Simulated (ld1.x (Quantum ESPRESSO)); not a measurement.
Building the PAW potential for rhenium (Re) (PBEsol, fully relativistic).

Input for ld1.x (Quantum ESPRESSO) 7.5:

```
&input
   title='Re', zed=75., rel=2, dft='PBESOL', iswitch=3,
   config='[Xe] 4f14 5d5 6s1 6p0', rel_dist='average',
   nld=5, rlderiv=2.65, eminld=-6.0, emaxld=5.0, deld=0.02
 /
 &inputp
   pseudotype=3, lpaw=.true., tm=.true., lloc=-2, rcloc=1.50,
   nlcc=.true., new_core_ps=.true., rcore=1.75,
   which_augfun='PSQ', rmatch_augfun_nc=.true.,
   file_pseudopw='Re.UPF', file_wfcaegen='ae.wfc', file_wfcncgen='nc.wfc', file_beta='beta', file_chi='chi', file_wfcusgen='us.wfc'
 /
6
6S  1  0   1.00   0.00  1.95  2.15  0.0
6S  1  0   0.00   0.45  1.95  2.15  0.0
5P  2  1   6.00   0.00  1.70  1.90  0.0
6P  3  1   0.00   0.00  1.70  1.90  0.0
5D  3  2   5.00   0.00  1.75  2.45  0.0
5D  3  2   0.00   3.05  1.75  2.45  0.0
 &test
   configts(1)='5p6 5d5 6s1 6p0'
 /
```

Command:

```bash
ld1.x < Re.in > Re.out
```

Resulting log (shortened: banner, matrices, multipoles, cross overlaps and the repeated all-electron block are left out):

```
[... start of the log left out ...]
      Wfc-us  6S rcutus= 2.133  Estimated cut-off energy=    26.40 Ry
      Wfc-us  6S rcutus= 2.133  Estimated cut-off energy=    10.69 Ry
      Wfc-us  5P rcutus= 1.882  Estimated cut-off energy=    24.44 Ry
      Wfc-us  5P rcutus= 1.882  Estimated cut-off energy=    24.00 Ry
      Wfc-us  6P rcutus= 1.882  Estimated cut-off energy=    45.56 Ry
      Wfc-us  6P rcutus= 1.882  Estimated cut-off energy=    44.01 Ry
      Wfc-us  5D rcutus= 2.478  Estimated cut-off energy=    19.17 Ry
      Wfc-us  5D rcutus= 2.478  Estimated cut-off energy=    19.09 Ry
      Wfc-us  5D rcutus= 2.478  Estimated cut-off energy=    18.46 Ry
      Wfc-us  5D rcutus= 2.478  Estimated cut-off energy=    18.23 Ry

     Required augmentation: PSQ   radius:    2.450000

     Q pseudized with Bessel functions
     Expected ecutrho=     127.8639 due to l1=  2   l2=  2

     Estimated PAW energy = -745.377683 Ryd

     ------------------- End of pseudopotential generation -------------------

     Computing logarithmic derivative in   2.65457

       Warning: n=1, l=0 expected 0 nodes, found 1
       Setting wfc to zero for this iteration
       (This warning will only be printed once per wavefunction)

       Zero norm: self consistency problem; state:  5 (l=  0, j=0.5)

 %%%%%%%%%%%%%%%%%%%%%%%%%%%%%%%%%%%%%%%%%%%%%%%%%%%%%%%%%%%%%%%%%%%%%%%%%%%%%%
     Error in routine new_paw_hamiltonian (1):
     negative rho
 %%%%%%%%%%%%%%%%%%%%%%%%%%%%%%%%%%%%%%%%%%%%%%%%%%%%%%%%%%%%%%%%%%%%%%%%%%%%%%

     stopping ...
```

The run stopped because the pseudo-density turned negative during the self-consistent test, most likely because a state had been found with a wrong node count and its wave set to zero before.

The run took about 0.68 s on one core of a shared server CPU.
